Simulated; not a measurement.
Consider the redistribution: `S[SiH2][GaH][I]` + `C[O][AlH2]` → `[GaH2][I]` + `C[O][AlH][SiH2]S`.

Isolated molecules relaxed with PBE0-D4/def2-TZVP; ΔE leaves out vibrations. CBS: MP2 limit from def2 TZ/QZ plus the TZ coupled-cluster correction, frozen cores. Functionals use def2-TZVPP. B3LYP here is the variant with VWN-RPA as its local correlation; programs differ in this. HSE06 is defined as in plane-wave codes. Elements past krypton have def2 core potentials. For Ga, I outer-core shells are correlated without core-valence functions, which leaves a few kJ/mol of doubt a bond. Scalar relativity is left out up to krypton. Each species was taken in one conformer, which may not be the lowest.

```tsv
level	ΔE (kJ/mol)	difference from CCSD(T)/CBS
PBE-D4	17.6	-3.9
revPBE-D4	19.0	-2.5
r2SCAN0-D4	16.8	-4.7
HSE06-D4	16.9	-4.6
revPBE	13.8	-7.7
r2SCAN	16.4	-5.1
B3LYP	16.8	-4.7
HSE06	14.0	-7.5
LC-ωPBE	11.6	-9.9
RPA@PBE/def2-TZVPP	18.1	-3.4
HF/def2-SVP	11.0	-10.5
CCSD(T)/def2-TZVPP	18.0	-3.5
HF/def2-QZVPP	12.7	-8.8
SCS-MP2/def2-QZVPP	22.4	0.9
HF/CBS(def2)	12.7	-8.8
CCSD/CBS(def2)	20.6	-0.9
CCSD(T)/CBS	21.5	0
```

Largest T1 diagnostic among the species: 0.013.

At CCSD(T), def2-SVP lies −5.4 kJ/mol from the extrapolated value and def2-TZVPP −3.5 kJ/mol. The D4 term adds +5.8 kJ/mol with B3LYP and +2.9 kJ/mol with PBE0; it sums over pairs of atoms, weighted by their polarisabilities, and B3LYP, whose exchange is more repulsive, gets the larger term. Leaving LDA and LC-ωPBE aside and taking each functional with its dispersion term where it has one, the values, not all of them listed here, spread over 9.2 kJ/mol, from ωB97X-V to BLYP-D4.

CCSD(T)/CBS has its own doubt, a few kJ/mol and more with outer-core shells, so smaller differences from it don't rank the levels.

Wall-clock times of runs on species here (4 to 12 atoms): revPBE-D4/def2-TZVPP single point (4 runs), 0.65 to 5.5 s each; PBE0-D4/def2-TZVPP single point (4 runs), 0.9 to 5.5 s each; wB97X-V/def2-TZVPP single point (4 runs), 2.7 to 11 s each; PBE0-D4/def2-TZVP vibrational analysis (4 runs), 27 s to 3.9 min each. They ran on 2 to 4 threads of various AMD EPYC, Arm Neoverse and Intel Xeon processors (where recorded). Some hosts were shared with other jobs. The program was a development build.
